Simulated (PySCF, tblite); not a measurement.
C7H12F2O.
Cartesian coordinates in Å at the GFN2-xTB level; atoms count from 1:
```xyz
22
C7H12F2O angstrom
C      2.8640   -0.6692    0.1341
C      1.4185   -0.5573    0.6062
C      0.5722    0.2021   -0.4116
F      0.9773    1.5254   -0.4176
C     -0.9496    0.1751   -0.1515
C     -1.6599    1.0406   -1.2103
C     -1.2963    0.6812    1.2529
C     -1.4551   -1.2246   -0.3535
O     -0.9250   -2.1635   -0.8346
F     -2.7462   -1.3464    0.0683
H      3.2789    0.3201   -0.0422
H      3.4687   -1.1707    0.8847
H      2.9177   -1.2390   -0.7905
H      1.3878   -0.0257    1.5583
H      0.9956   -1.5525    0.7418
H      0.7722   -0.1766   -1.4225
H     -1.4403    0.6802   -2.2135
H     -2.7360    1.0205   -1.0570
H     -1.3100    2.0663   -1.1257
H     -2.3724    0.7921    1.3592
H     -0.8279    1.6498    1.4078
H     -0.9446   -0.0086    2.0162
```

Method used: PBE0/pcSseg-1 in PySCF (dipole) on a GFN2-xTB geometry, gas phase.

Take the most abundant isotopes and a rigid rotor. The values belong to one conformer with, in the numbering `[CH3:1][CH2:2][C@H:3]([F:4])[C:5]([CH3:6])([CH3:7])[C:8](=[O:9])[F:10]`, C1–C2–C3–F4 -69°, C2–C3–C5–C6 177°, C3–C5–C8–O9 -12°.

Q: What are A, B and C (MHz)?

A: Ia = 270.11, Ib = 519.96, Ic = 636.17 u·Å²; 505379 MHz·u·Å²/I gives A = 1871, B = 972.0, C = 794.4 MHz.

Q: What kind of rotor is it?

A: An asymmetric top: κ = (2 × 972.0 − 1871 − 794.4)/(1871 − 794.4) = -0.67.

Q: Is it planar, by Δ = Ic − Ia − Ib?

A: Not planar: Δ = Ic − Ia − Ib = -153.90 u·Å². For a rigid frame Δ = −2 Σ m c², so Σ m c² = 76.95 u·Å² lies off the ab plane: 21.79 from hydrogen and 55.16 from heavier atoms. The atom farthest from that plane is 2.19 Å away.

Q: Give the other two planar moments, Paa and Pbb, and the rms extents of the mass along the axes.

A: Paa = Σ m a² = (Ib + Ic − Ia)/2 = 443.01 and Pbb = Σ m b² = (Ia + Ic − Ib)/2 = 193.16 u·Å². With the mass M = 150.09 u, the rms extents √(P/M) along a, b and c are 1.72, 1.13, 0.72 Å.

Q: Where do the levels up to J = 3 lie, in MHz?

A: Above 0(0,0):
J = 1: 1(0,1) 1766, 1(1,1) 2665, 1(1,0) 2843
J = 2: 2(0,2) 5275, 2(1,2) 6021, 2(1,1) 6553, 2(2,1) 9250, 2(2,0) 9274
J = 3: 3(0,3) 10482, 3(1,3) 11039, 3(1,2) 12103, 3(2,2) 14550, 3(2,1) 14666, 3(3,1) 19503, 3(3,0) 19505
The levels of one J sum to (2J + 1)J(J + 1)(A + B + C)/3.

Q: Which lines would a microwave search look for?

A: The dipole components are |μa| = 0.56 D, |μb| = 1.25 D, |μc| = 0.75 D. Intensities carry the squares of the components, which stand as 0.20 : 1.00 : 0.36 (a : b : c). Some lines, for components of 0.1 D or more:

| type | branch | J(Ka,Kc) | MHz | lower level (cm⁻¹) |
| --- | --- | --- | --- | --- |
| a | Q | 2(1,1) ← 2(1,2) | 533 | 0.201 |
| c | Q | 2(1,2) ← 2(0,2) | 745 | 0.176 |
| c | Q | 1(1,1) ← 1(0,1) | 899 | 0.059 |
| b | Q | 1(1,0) ← 1(0,1) | 1077 | 0.059 |
| a | R | 1(0,1) ← 0(0,0) | 1766 | 0.000 |
| b | R | 2(0,2) ← 1(1,1) | 2610 | 0.089 |
| b | R | 1(1,1) ← 0(0,0) | 2665 | 0.000 |
| c | Q | 2(2,1) ← 2(1,1) | 2697 | 0.219 |
| b | Q | 2(2,0) ← 2(1,1) | 2721 | 0.219 |
| c | R | 1(1,0) ← 0(0,0) | 2843 | 0.000 |
| b | Q | 2(2,1) ← 2(1,2) | 3230 | 0.201 |
| a | R | 2(1,2) ← 1(1,1) | 3355 | 0.089 |
| a | R | 2(0,2) ← 1(0,1) | 3509 | 0.059 |
| a | R | 2(1,1) ← 1(1,0) | 3710 | 0.095 |
| c | R | 2(1,1) ← 1(0,1) | 4787 | 0.059 |
| c | R | 2(2,0) ← 1(1,0) | 6431 | 0.095 |
| c | R | 2(2,1) ← 1(1,1) | 6585 | 0.089 |

Q: Estimate the classical rotational partition function at 50 K, 200 K and 500 K.

A: Point group C1, symmetry number σ = 1; q = (√π/σ)·√((kT/h)³/(ABC)), k/h = 20836.6 MHz/K: 49600 at 50 K, 397000 at 200 K, 1570000 at 500 K.

Its GFN2-xTB frequencies are all real (lowest 39 cm⁻¹). No vibrational averaging or centrifugal distortion is included, and the geometry carries the error of its method. A rigid rotor knows nothing of internal rotation, which can split or shift real lines.

The run took 78 s of wall time on Arm Neoverse N1, one thread, no GPU, shared host with 64 logical CPUs at a one-minute load of 49, and the process peaked at 1.1 GiB of memory. This is the PBE0/pcSseg-1 job that gave the dipole, with the shieldings it also computed.
